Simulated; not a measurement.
Spin polarisation of the 5f6 shell in the americium ion Am3+. Start: [Rn] 5f(up 3, down 3); electrons of 5f are moved from spin down to spin up, other shells keep equal spins. Method: scalar-relativistic Kohn-Sham, PBE, spin-polarised, spherical densities, finite nucleus; Fermi nuclear charge, rms radius of each element as measured or else 0.836 A^(1/3) + 0.57 fm; computed with a radial shooting solver on a logarithmic mesh with Libxc functionals.

| moment (Bohr magnetons) | E - E(0) (eV) | e(5f up) (eV) | e(5f down) (eV) | 6p down minus up (eV) | 6s down minus up (eV) |
|---|---|---|---|---|---|
| 0 | 0.000 | -29.563 | -29.563 | 0.000 | 0.000 |
| 1 | -0.146 | -29.844 | -29.260 | 0.419 | 0.561 |
| 2 | -0.585 | -30.103 | -28.934 | 0.839 | 1.123 |
| 3 | -1.316 | -30.340 | -28.585 | 1.261 | 1.688 |
| 4 | -2.341 | -30.556 | -28.212 | 1.687 | 2.256 |
| 5 | -3.660 | -30.748 | -27.814 | 2.116 | 2.829 |
| 6 | -5.276 | -30.918 | -27.390 | 2.552 | 3.408 |

At moment 6 the spin-polarisation energy is -5.276 eV and the 5f exchange splitting 3.528 eV, that is 0.588 eV per Bohr magneton; E = -I m^2/4 would give I = 0.586 eV.

Run times: 7 timed runs behind this took 0.35 s of wall time each, on one thread (processor not recorded).
